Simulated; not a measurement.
Kinetic energies: the exact non-interacting value of the Kohn-Sham orbitals and orbital-free approximations, as 100 (|E| - |E exact|)/|E exact|, negative where the magnitude is too small. Species: Ba54+ [He]; No [Rn] 5f14 7s2; Ga21+ [Ne]; Cu [Ar] 3d10 4s1; Ca8+ [Ne] 3s2. Calculated with a radial shooting solver on a logarithmic mesh with Libxc functionals: non-relativistic Kohn-Sham, exchange-only LDA, spin-polarised, spherical densities, point nucleus. Every spin shell is full or empty, so the densities are truly spherical. Functionals are evaluated on that one density, not self-consistently.

functional         Ba54+       No    Ga21+       Cu     Ca8+
exact (hartree)  3096.17  32772.3  1661.74  1635.24  652.426
Thomas-Fermi       -8.28    -4.26    -6.34    -6.47    -7.06
von Weizsacker     0.00   -67.41   -42.45   -50.13   -40.89
TF + vW/9          +2.83    -0.64    +0.06    -0.93    -0.49
TF + vW/5         +11.72    +2.26    +5.17    +3.51    +4.77
LC94               +2.32    +0.04    +0.70    -0.16    +0.21
APBEK              +2.16    +0.05    +0.78    -0.07    +0.33
revAPBEK           +3.05    +0.17    +1.11    +0.17    +0.67
Perdew 92          +2.85    -0.63    +0.07    -0.92    -0.48
Thakkar            +2.51    -0.84    +0.38    -0.59    -0.04
Pearson            -2.26    -0.76    -0.91    -1.36    -1.44
LKT               +62.71   +14.52   +29.58   +23.58   +29.69
DePristo-Kress     +3.03    -0.20    +0.73    -0.24    +0.11
Ernzerhof          +6.79    -0.45    +0.86    -0.53    +0.13

Timing: 5 timed runs behind this took 0.1 to 0.5 s of wall time each (median 0.15 s), on one thread (processor not recorded).
